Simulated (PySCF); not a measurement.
**Ionisation energy of Cf by level of theory**

Cf [Rn] 5f10 7s2 (high-spin determinant) → Cf⁺ [Rn] 5f10 7s1 (high-spin determinant), as a difference of total energies. Calculation: PySCF 2.14, in cc-pVDZ-X2C (9s8p6d4f1g, 100 functions); the spin-free X2C one-electron Hamiltonian (Gaussian nucleus). Correlated levels: valence: [Xe] 4f14 5d10 frozen; valence and next inner shell: [Kr] 4d10 4f14 frozen. The calculations carry no spin-orbit coupling.

| method | ionisation energy (eV) | error (eV) |
| --- | --- | --- |
| UHF | 5.077 | -1.205 |
| LDA | 6.523 | +0.241 |
| PBE | 6.250 | -0.032 |
| PBE0 | 6.095 | -0.187 |
| r2SCAN | 5.974 | -0.308 |
| MP2 (valence) | 6.146 | -0.136 |
| SCS-MP2 (valence) | 6.150 | -0.132 |
| MP2 (valence and next inner shell) | 6.182 | -0.100 |
| SCS-MP2 (valence and next inner shell) | 6.168 | -0.114 |

Reference: 6.282 eV (measured; NIST Atomic Spectra Database, ionization energies).

Errors of the correlated levels include the incompleteness of this basis and the frozen core.

One determinant can mix LS terms or lose the atom's symmetry, so its energy needn't be that of a pure term.
